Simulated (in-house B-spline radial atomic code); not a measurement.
Radial electron density of Es5+, [Rn] 5f8. Computed with a radial B-spline atomic code at the basis-set limit: scalar-relativistic (X2C) LDA PW92, spin-polarised, spherical fractional occupations, Fermi nucleus of rms radius 5.85048 fm.

One-electron X2C: radii and densities carry no picture-change correction, so inner-shell <1/r> comes out high (for 1s by about 2 % at Z = 33, 5 % at 54, 10 % at 75, 30 % at 118) and <r> low.

Columns: r (bohr), 4πr²n(r) (electrons per bohr), bar.

```
0.000202    10.12 ##
0.000251    13.11 ###
0.000311    16.75 ####
0.000386    21.29 #####
 0.00048    26.91 ######
0.000595    33.68 #######
0.000739    41.94 #########
0.000917    51.75 ###########
 0.00114    63.39 ##############
 0.00141    76.45 #################
 0.00175    91.26 ####################
 0.00218    107.5 ########################
  0.0027    123.5 ###########################
 0.00336    138.8 ###############################
 0.00417    151.2 #################################
 0.00517    158.8 ###################################
 0.00642    160.2 ###################################
 0.00797    154.5 ##################################
 0.00989    143.6 ################################
  0.0123      132 #############################
  0.0152      127 ############################
  0.0189    134.9 ##############################
  0.0235    157.3 ###################################
  0.0291    184.2 #########################################
  0.0362    199.3 ############################################
  0.0449    189.9 ##########################################
  0.0557    165.9 #####################################
  0.0692    156.4 ###################################
  0.0859    175.9 #######################################
   0.107      194 ###########################################
   0.132    172.6 ######################################
   0.164    131.8 #############################
   0.204    126.8 ############################
   0.253    143.9 ################################
   0.314    124.6 ###########################
    0.39    77.17 #################
   0.484    52.69 ############
   0.601    49.58 ###########
   0.746    40.99 #########
   0.926     27.8 ######
    1.15    18.61 ####
    1.43    11.82 ###
    1.77    5.848 #
     2.2    1.879 
    2.73    0.359 
    3.39  0.03578 
     4.2 0.001691 
    5.22 2.969e-05
```

On this grid the curve has 4 maxima, near 0.00642, 0.0362, 0.107, 0.253 bohr.

The 5f up radial function P(r) = rR(r), positive near the nucleus:

```json
{"r (bohr)": "0.0152", "P": "0.001073"}
{"r (bohr)": "0.0235", "P": "0.004716"}
{"r (bohr)": "0.0362", "P": "0.01883"}
{"r (bohr)": "0.0557", "P": "0.06589"}
{"r (bohr)": "0.0859", "P": "0.1913"}
{"r (bohr)": "0.132", "P": "0.4145"}
{"r (bohr)": "0.204", "P": "0.5787"}
{"r (bohr)": "0.314", "P": "0.2963"}
{"r (bohr)": "0.484", "P": "-0.4879"}
{"r (bohr)": "0.746", "P": "-1.06"}
{"r (bohr)": "1.15", "P": "-0.8957"}
{"r (bohr)": "1.77", "P": "-0.4064"}
{"r (bohr)": "2.73", "P": "-0.08907"}
{"r (bohr)": "4.2", "P": "-0.006529"}
```

Cost: the calculation behind this needed 0.33 s (wall time) on one thread (processor not recorded).
